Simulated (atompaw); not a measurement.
**PBE PAW (atompaw) dataset for uranium (U), scalar-relativistic all-electron reference.**

- Element: uranium
- Generator: atompaw 4.2.0.5
- Type: PAW
- Functional: PBE
- Relativity: scalar-relativistic
- Frozen core: [Rn]
- Valence charge: 6
- Reference configuration: 5f3 6d1 7s1.75 7p0.25
- Partial waves: 7s (bound): rc 3.00 bohr; 7s channel at 3.45 Ry: rc 3.00 bohr; 7p (bound): rc 3.00 bohr; 7p channel at 3.1 Ry: rc 3.00 bohr; 6d (bound): rc 3.00 bohr; 6d channel at 0.6 Ry: rc 3.00 bohr; 5f (bound): rc 1.80 bohr; 5f channel at 0.3 Ry: rc 3.00 bohr
- Local potential: vpsmatchnc scheme with l = 4 at 0 Ry, radius 2.45 bohr
- Core correction: smooth core density matched at 2.70 bohr
- Augmentation charge: sinc compensation charge, radius 2.50 bohr; PAW radius 3.00 bohr; waves and projectors: custom rrkj gramschmidtortho

All-electron outer shells of the reference configuration (PBE, scalar-relativistic, ld1.x):

```
shell  level (eV)  outermost node (bohr)  outermost maximum (bohr)
   6s      -48.23                   0.78                      1.35
   6p      -23.60                   0.89                      1.61
   7s       -4.46                   1.75                      3.46
   5f       -3.70                   0.44                      1.05
   6d       -2.61                   1.07                      2.41
   7p       -1.33                   2.21                      4.97
```

(1) Does the generator finish with these settings?

## Answers

(1) No. atompaw 4.2.0.5 stopped with "atompaw: The overlap operator has at least one negative eigenvalue!": the overlap operator built from these waves and projectors is not positive definite.

Run time: the atompaw run behind this lasted 14 s of wall time on one thread (processor not recorded).
